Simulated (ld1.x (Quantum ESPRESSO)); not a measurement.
## Logarithmic derivatives: K, PAW

potassium (K), PAW, made with ld1.x (Quantum ESPRESSO) 7.5 (PBE, scalar-relativistic). Core [Ne] 3s2, reference 3p6 3d0 4s0 4p1. Waves: 4s (bound, empty): rcut 3.00, rcutus 3.45 bohr; 4s channel at 0.45 Ry: rcut 3.00, rcutus 3.45 bohr; 3p (bound): rcut 2.15, rcutus 2.65 bohr; 4p (bound): rcut 2.15, rcutus 2.65 bohr; 3d (bound, empty): rcut 3.70, rcutus 4.60 bohr; 3d channel at 1.05 Ry: rcut 3.70, rcutus 4.60 bohr. Local part: all-electron potential smoothed inside 2.30 bohr (lloc = -1). Core correction: a·sin(br)/r model core, default radius (ld1.x builds one for every PAW set, though the input has nlcc=.false.). Augmentation charge: PSQ, radius 2.45 bohr.

The phase is arctan(r·u′/u) with u = r·R(r), unwrapped; energies in Ry, scanned from -3 to 5 Ry. A pole is an energy at which the radial function vanishes at the test radius. The pseudo phase is shifted by a multiple of π to meet the all-electron one at the reference energy, and phase errors are pseudo minus all-electron; the curves can meet again beyond the range given. Levels narrower than the energy grid can be missing from the lists of poles. Where the grid stepped over a known ghost or core level, its pole and its step of π were put in at the level’s energy.

Q: For each channel, where are the poles, and over which energies does the pseudopotential scatter like the atom?

A:

```csv
channel,radius (bohr),reference energy (Ry),"poles, all-electron","poles, pseudo",unbroken range about the reference energy with phases within 0.05 rad,phase error 1 Ry above the reference energy (rad)
s,5.01,-0.22,"-2.71, 0.14, 2.17","0.11, 2.42",-2.7 to 0.0,+0.020
p,5.01,-0.10,"0.50, 2.61","0.49, 2.00, 4.36",below 1.0,-0.032
d,5.01,-0.03,"0.14, 1.26, 3.34","0.14, 1.27, 4.16",below 0.4,+0.001
```

The ghost test of this file was not conclusive. Its overlap operator is not positive definite in a basis up to 400 Ry (lowest eigenvalue s -0.68), so the file is unfit for use: the generalised eigenproblem breaks down once the basis is large enough, and its test numbers describe a broken file.

Phases in the p channel:

```
E (Ry)  all-electron  pseudo
 -3.00         1.451   1.451
 -2.76         1.446   1.446
 -2.52         1.440   1.440
 -2.28         1.432   1.432
 -2.04         1.423   1.423
 -1.80         1.412   1.412
 -1.56         1.394   1.394
 -1.32         1.385   1.385
 -1.08         1.359   1.359
 -0.84         1.323   1.323
 -0.60         1.261   1.261
 -0.36         1.123   1.123
 -0.12         0.545   0.545
  0.12        -1.118  -1.119
  0.36        -1.485  -1.488
  0.60        -1.615  -1.623
  0.84        -1.717  -1.740
  1.08        -1.871  -1.988
  1.32        -2.425  -3.709
  1.56        -4.105  -4.499
  1.80        -4.484  -4.646
  2.04        -4.599  -4.725
  2.28        -4.658  -4.799
  2.52        -4.699  -4.920
  2.76        -4.733  -5.418
  3.00        -4.766  -7.352
  3.24        -4.806  -7.658
  3.48        -4.867  -7.745
  3.72        -4.998  -7.790
  3.96        -5.604  -7.819
  4.20        -7.338  -7.841
  4.44        -7.641  -7.860
  4.68        -7.733  -7.878
  4.92        -7.779  -7.896
```

The calculation behind this needed 0.79 s of wall time on one thread (processor not recorded).
